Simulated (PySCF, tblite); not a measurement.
Isomers of C7H13O2P, one GFN2-xTB conformer each. Single-point energies are computed at PBE0/pcSseg-1 (PySCF, gas phase, no added dispersion term), electronic only.

Task: Rank them by PBE0/pcSseg-1 energy, lowest first (kJ/mol).
A. `[CH3:1]/[CH:2]=[CH:3]/[P@:4](=[O:5])([OH:6])[CH:7]1[CH2:8][CH2:9][CH2:10]1` with C2–C3–P4–O5 1°, C3–P4–O6–H 112°, C3–P4–C7–C8 -169°, P4–C7–C8–C9 100°, C7–C8–C9–C10 12°, C8–C9–C10–C7 -12°, P4–C7–C10–C9 -100°
B. `[CH3:1][C:2](=[O:3])[CH2:4][P:5]1[CH2:6][CH2:7][O:8][CH2:9][CH2:10]1` with C1–C2–C4–P5 77°, C2–C4–P5–C6 71°, C4–P5–C6–C7 156°, P5–C6–C7–O8 -64°, C6–C7–O8–C9 65°, C7–O8–C9–C10 -66°
C. `[CH3:1][CH2:2][P@@:3]1(=[O:4])[CH2:5][CH:6]=[C:7]([O:8][CH3:9])[CH2:10]1` with C1–C2–P3–O4 52°, C6–C7–O8–C9 -1°, C2–P3–C5–C6 85°, P3–C5–C6–C7 18°, C6–C7–C10–P3 -17°, C2–P3–C10–C7 -85°
D. `[O:1]=[P@:2]([OH:3])([CH:4]1[CH2:5][CH2:6][CH2:7]1)[CH:8]1[CH2:9][CH2:10]1` with O1–P2–O3–H 179°, O1–P2–C4–C5 45°, O1–P2–C8–C9 19°, P2–C4–C5–C6 -99°, C4–C5–C6–C7 -12°, C5–C6–C7–C4 12°, P2–C8–C9–C10 -104°
E. `[CH2:1]=[CH:2][CH2:3][P@@:4]([CH3:5])(=[O:6])[CH2:7][C:8]([CH3:9])=[O:10]` with C1–C2–C3–P4 97°, C2–C3–P4–C5 49°, C3–P4–C7–C8 -69°, P4–C7–C8–C9 -88°
F. `[CH:1]#[C:2][CH2:3][P@@:4](=[O:5])([OH:6])[C:7]([CH3:8])([CH3:9])[CH3:10]` with C2–C3–P4–O5 -164°, C3–P4–O6–H -118°
G. `[CH2:1]=[CH:2][P@:3](=[O:4])([CH2:5][CH3:6])[CH2:7][C:8]([CH3:9])=[O:10]` with C1–C2–P3–O4 3°, C2–P3–C5–C6 73°, C2–P3–C7–C8 179°, P3–C7–C8–C9 89°
H. `[CH3:1][O:2][C:3]1=[C:4]([CH3:5])[CH2:6][P@:7]([CH3:8])(=[O:9])[CH2:10]1` with C1–O2–C3–C4 160°, C3–C4–C6–P7 -18°, C4–C6–P7–C8 -83°, C6–P7–C10–C3 -23°, O2–C3–C10–P7 -161°
I. `[CH2:1]=[CH:2][P@:3](=[O:4])([OH:5])[CH:6]1[CH2:7][CH2:8][CH2:9][CH2:10]1` with C1–C2–P3–O4 -10°, C2–P3–O5–H 112°, C2–P3–C6–C7 -57°, P3–C6–C7–C8 -75°, C6–C7–C8–C9 -33°, C7–C8–C9–C10 12°, C8–C9–C10–C6 13°
J. `[CH:1]#[C:2][P@@:3](=[O:4])([OH:5])[CH2:6][C:7]([CH3:8])([CH3:9])[CH3:10]` with C2–P3–O5–H -110°, C2–P3–C6–C7 164°

Result: I (0.0), E (51.6), A (55.3), H (61.4), G (64.6), C (66.6), D (91.1), B (102.7), F (119.4), J (125.6).

As drawn, the lowest has a C=C bond outside aromatic rings, which the highest lacks; the highest has a C≡C bond and a quaternary carbon, which the lowest lacks. Neighbours about 10 kJ/mol apart or less (C=CC[P@@](C)(=O)CC(C)=O and C/C=C/[P@](=O)(O)C1CCC1; C/C=C/[P@](=O)(O)C1CCC1 and COC1=C(C)C[P@](C)(=O)C1; COC1=C(C)C[P@](C)(=O)C1 and C=C[P@](=O)(CC)CC(C)=O; C=C[P@](=O)(CC)CC(C)=O and CC[P@@]1(=O)CC=C(OC)C1; others) can change places with a better method, another conformer or zero-point energy. GFN2-xTB itself gives, in the same order: 0.0, 127.9, 45.6, 65.7, 139.3, 71.9, 34.4, 203.6, 99.6, 121.9. Both levels put the same isomer lowest; measured from each level's own lowest isomer, the values differ by up to 100.9 kJ/mol (CC(=O)CP1CCOCC1: 203.6 against 102.7).

Task: Which frontier levels, dipoles and rotational constants go with these structures?

Result: 
```csv
SMILES,"HOMO (eV, PBE0/pcSseg-1)",LUMO (eV),dipole (D),"A, B, C (MHz)"
C=C[P@](=O)(O)C1CCCC1,-7.74,-0.66,2.19,"1770, 980.9, 830.7"
C=CC[P@@](C)(=O)CC(C)=O,-7.30,-0.67,3.66,"1351, 1060, 722.9"
C/C=C/[P@](=O)(O)C1CCC1,-7.67,-0.39,2.45,"1886, 751.8, 642.0"
COC1=C(C)C[P@](C)(=O)C1,-6.27,0.67,3.66,"1717, 840.7, 676.1"
C=C[P@](=O)(CC)CC(C)=O,-7.31,-0.91,3.53,"1664, 837.5, 696.0"
CC[P@@]1(=O)CC=C(OC)C1,-6.71,0.64,4.77,"2084, 709.6, 641.1"
O=[P@](O)(C1CCC1)C1CC1,-7.58,0.62,4.80,"2070, 878.7, 755.9"
CC(=O)CP1CCOCC1,-7.02,-0.55,2.72,"2512, 647.8, 582.7"
C#CC[P@@](=O)(O)C(C)(C)C,-7.40,0.76,2.16,"1519, 996.2, 832.6"
C#C[P@@](=O)(O)CC(C)(C)C,-8.13,-0.21,2.44,"1927, 736.3, 691.9"
```

Task: What happens when harmonic zero-point energies from GFN2-xTB frequencies are added?

Result: 
| SMILES | ZPE (kJ/mol) | electronic (kJ/mol) | with ZPE (kJ/mol) |
| --- | --- | --- | --- |
| C=C[P@](=O)(O)C1CCCC1 | 496.8 | 0.0 | 0.0 |
| C=CC[P@@](C)(=O)CC(C)=O | 482.9 | 51.6 | 37.7 |
| C/C=C/[P@](=O)(O)C1CCC1 | 492.4 | 55.3 | 50.9 |
| COC1=C(C)C[P@](C)(=O)C1 | 488.0 | 61.4 | 52.6 |
| C=C[P@](=O)(CC)CC(C)=O | 484.8 | 64.6 | 52.6 |
| CC[P@@]1(=O)CC=C(OC)C1 | 491.7 | 66.6 | 61.5 |
| O=[P@](O)(C1CCC1)C1CC1 | 498.0 | 91.1 | 92.3 |
| CC(=O)CP1CCOCC1 | 494.0 | 102.7 | 99.9 |
| C#CC[P@@](=O)(O)C(C)(C)C | 483.6 | 119.4 | 106.2 |
| C#C[P@@](=O)(O)CC(C)(C)C | 487.5 | 125.6 | 116.3 |

The zero-point energies span 15.1 kJ/mol. The order is unchanged.

Wall time of the runs with 23 atoms in the input, where recorded: PBE0/pcSseg-1 NMR shielding in PySCF (10 runs), 54 s to 4 min each. They ran on one thread of Arm Neoverse V1 or Intel Xeon Platinum 8488C (where recorded). Some hosts were shared with other jobs, which can slow a run.
